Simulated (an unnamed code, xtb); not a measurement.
System: sum formula SiPH4, net charge 0, doublet state. SMILES: [SiH2]P

Atoms: Si1, P2, H3, H4, H5, H6. Bonds: Si1-P2, Si1-H3, Si1-H4, P2-H5, P2-H6.

Optimised bond lengths (Å) and angles (degrees) at several levels: GFN1-xTB with xtb; HF/def2-TZVP with the unnamed code; PBE/def2-TZVP with the unnamed code; B3LYP-D3(BJ)/def2-TZVP with the unnamed code; PBE0/def2-TZVP with the unnamed code.

| coordinate | GFN1-xTB | HF/def2-TZVP | PBE/def2-TZVP | B3LYP-D3(BJ)/def2-TZVP | PBE0/def2-TZVP |
|---|---|---|---|---|---|
| Si1-P2 | 2.212 | 2.265 | 2.258 | 2.257 | 2.244 |
| Si1-H3 | 1.475 | 1.479 | 1.503 | 1.489 | 1.492 |
| P2-H5 | 1.398 | 1.405 | 1.431 | 1.418 | 1.420 |
| P2-Si1-H3 | 107.6 | 109.1 | 108.2 | 108.2 | 108.7 |
| H3-Si1-H4 | 98.7 | 109.3 | 108.2 | 108.4 | 108.7 |
